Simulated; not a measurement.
CH4AlBClNO (`ClB1[NH][AlH][CH2]O1`). Charge 0, multiplicity 1.

Cartesian coordinates in Å:
```
Cl 3.075 0.016 -0.083
B 1.303 -0.003 -0.022
N 0.579 -0.744 0.951
Al -1.160 -0.475 0.638
C -0.800 0.708 -0.901
O 0.640 0.730 -0.958
H 1.092 -1.278 1.632
H -2.410 -1.051 1.409
H -1.150 1.741 -0.799
H -1.171 0.356 -1.868
```

(1) What are the harmonic wavenumbers in cm⁻¹ at PBE0-D4/def2-TZVP (finite differences of forces, unscaled)? (Estimate.)

(2) Is this a minimum?

(3) Give the ideal-gas thermochemistry at 298.15 K and 1 bar (rigid rotor, harmonic oscillator; point group Cs, symmetry number 1).

(4) And at 400, 500, 600, 800 and 1000 K?

Answers

(1) Computed: 123, 183, 258, 370, 413, 443, 549, 607, 646, 663, 665, 772, 813, 971, 1069, 1204, 1219, 1269, 1380, 1470, 1961, 3044, 3083, 3677.

(2) Yes, all 24 modes are real.

(3) Zero-point energy 160.6 kJ/mol; H(298) − E = 180.2 kJ/mol; entropy 338.1 J/(mol·K), of which translation 168.5, rotation 116.7, vibration 52.9; G(298) − E = 79.4 kJ/mol.

(4) 
```json
{"T (K)": "400", "H − E (kJ/mol)": "192.3", "S (J/mol/K)": "372.8", "G − E (kJ/mol)": "43.2"}
{"T (K)": "500", "H − E (kJ/mol)": "206.2", "S (J/mol/K)": "403.7", "G − E (kJ/mol)": "4.3"}
{"T (K)": "600", "H − E (kJ/mol)": "221.5", "S (J/mol/K)": "431.6", "G − E (kJ/mol)": "-37.5"}
{"T (K)": "800", "H − E (kJ/mol)": "255.5", "S (J/mol/K)": "480.4", "G − E (kJ/mol)": "-128.8"}
{"T (K)": "1000", "H − E (kJ/mol)": "292.5", "S (J/mol/K)": "521.6", "G − E (kJ/mol)": "-229.1"}
```

Wall times of runs on this molecule (10 atoms): PBE0-D4/def2-TZVP relaxation, 31 s; PBE0-D4/def2-TZVP vibrational analysis, 2.7 min. They ran on 4 threads of Arm Neoverse V2. The hosts were shared, and the program was a development build.
